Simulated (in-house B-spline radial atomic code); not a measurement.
How numerical settings move a run on Pa III (Pa2+), [Rn] 5f2 6d1. Computed with a B-spline radial code for spherical atoms: Dirac-Hartree-Fock, average of configuration, Fermi nucleus of rms radius 5.69952 fm.

Command:
```bash
python run_scf.py task.json out
```
Settings of the sound reference run:
```
Z                91
electrons        89
configuration    [Rn] 5f2 6d1
hamiltonian      dirac
method           hf
spin_polarised   False
nucleus          fermi
rms_radius       5.699522
mass_number      231
atomic_mass      231.0359
speed_of_light   137.036
knot_spacing     0.22
spline_order     8
gauss_points     12
box_radius       22.22
max_iterations   70
damping          0.5
damped_steps     3
diis_vectors     10
tolerance        1e-08
start            Thomas-Fermi
```

Time taken, with all properties: 2.1 s on 1 thread of Intel(R) Xeon(R) 6975P-C (shared host).

It converges in 11 iterations to -27273.645923 hartree, with 6d5/2 at -16.971 eV. The other runs change the listed settings, some to values that make no sense; their results aren't properties of the atom or ion. Radii are in bohr (the nuclear one in fm), a minus after a letter asks for a j subshell, and «unchanged» means within 1e-8 hartree. The run stops when the residual is below 10 × tolerance × max(1, Z/10), or a noise floor if that is larger, and the energy moves by less than 1e-8 × √|E| hartree; so very loose and very tight tolerances often act alike.

| changed settings | outcome |
| --- | --- |
| gauss_points = 6 | converged in 11 iterations, energy +8.10e-08 hartree from the reference |
| spline_order = 4 | converged in 11 iterations, energy +2.55e-02 hartree from the reference, 6d5/2 level -3.0e-04 eV |
| gauss_points = 4 | converged in 11 iterations, energy +5.14e-05 hartree from the reference, 6d5/2 level +4.9e-07 eV |
| first_knot = 0.0033 | converged in 11 iterations, energy +6.90e+00 hartree from the reference, 6d5/2 level -1.8e-03 eV |
| knot_spacing = 0.3, box_radius = 11.11, max_iterations = 60, damped_steps = 8 | converged in 13 iterations, energy +2.75e-04 hartree from the reference, 6d5/2 level +9.5e-05 eV (the program warns: 6d5/2 reaches the box edge; 6d3/2 reaches the box edge) |
| spline_order = 3 | converged in 11 iterations, energy +1.16e+00 hartree from the reference, 6d5/2 level -7.8e-03 eV |
| electrons = 97, configuration = [Rn] 5f2 6d1 8s2 8p6, max_iterations = 100 | not converged after 100 iterations, last residual 3.2e-03 |
| box_radius = 11.11, max_iterations = 2, damping = 0.8, start = bare nucleus | not converged after 2 iterations, last residual 1.0e+01, last energy +2.31e+03 hartree from the reference |
| first_knot = 0.0011 | converged in 11 iterations, energy +2.40e+00 hartree from the reference, 6d5/2 level -4.0e-04 eV |
| gauss_points = 5 | converged in 11 iterations, energy -2.15e-06 hartree from the reference |
| spline_order = 5 | converged in 11 iterations, energy +9.50e-04 hartree from the reference, 6d5/2 level -1.5e-05 eV |
| gauss_points = 16, max_iterations = 2, damped_steps = 0, tolerance = 1e-13 | not converged after 2 iterations, last residual 1.9e-01, last energy +1.04e+00 hartree from the reference |
| first_knot = 1.1e-05 | converged in 11 iterations, energy +1.32e-06 hartree from the reference |
| first_knot = 1.1e-06 | converged in 10 iterations, energy +1.64e-06 hartree from the reference, 6d5/2 level +3.0e-05 eV |
| gauss_points = 3 | converged in 11 iterations, energy +1.74e-02 hartree from the reference, 6d5/2 level +1.4e-05 eV |
| spline_order = 7 | converged in 11 iterations, energy +7.53e-07 hartree from the reference |
| gauss_points = 16 | converged in 11 iterations, energy unchanged |

(1) What happens with electrons = 90, configuration = [Rn] 5f2 6d1 3f1, max_iterations = 75?

(2) What happens with first_knot = 0.00011?

(3) What happens with gauss_points = 4, box_radius = 11.11, max_iterations = 60, damping = 0.95, tolerance = 1e-06?

(4) What happens with first_knot = 0.033?

Results:

(1) Stopped with error: there is no 3f shell.

(2) Converged in 11 iterations, energy -2.98e-05 hartree from the reference.

(3) Converged in 10 iterations, energy +5.47e-05 hartree from the reference, 6d5/2 level +6.5e-04 eV (the program warns: 6d5/2 reaches the box edge; 6d3/2 reaches the box edge).

(4) Converged in 11 iterations, energy +2.30e+02 hartree from the reference, 6d5/2 level -1.8e-01 eV.
